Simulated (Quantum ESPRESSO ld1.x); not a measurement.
Species: U29+. Configuration: [Kr] 4d10 4f14 5s2 5p1. Method: scalar-relativistic Kohn-Sham, LDA (Slater exchange, Perdew-Zunger correlation), spin-polarised, spherical densities, point nucleus; open shells are filled with parallel spins first; computed with ld1.x of Quantum ESPRESSO 7.5.

Unscreened Slater integrals over Kohn-Sham orbitals (cm^-1). They are taken over the spin-up orbitals. Empty in this configuration: 5d, 6s.

integral    value
F0(6s,6s)  192590
F0(6s,5d)  218700
G2(6s,5d)   34433
F0(6s,5p)  222800
G1(6s,5p)   24303
F0(6s,5s)  227050
G0(6s,5s)   16460
F0(5d,5d)  274270
F2(5d,5d)  145200
F4(5d,5d)  100820
F0(5d,5p)  283730
F2(5d,5p)  150210
G1(5d,5p)  189480
G3(5d,5p)  121130
F0(5d,5s)  293150
G2(5d,5s)  139570
F0(5p,5p)  294810
F2(5p,5p)  158790
F0(5p,5s)  305940
G1(5p,5s)  204270
F0(5s,5s)  319220

Derived for the open shells (J is the average intra-shell exchange parameter used in DFT+U). 5p: J = F2/5 = 31760 cm^-1.

The calculation behind this needed 0.85 s of wall time on one thread (processor not recorded).
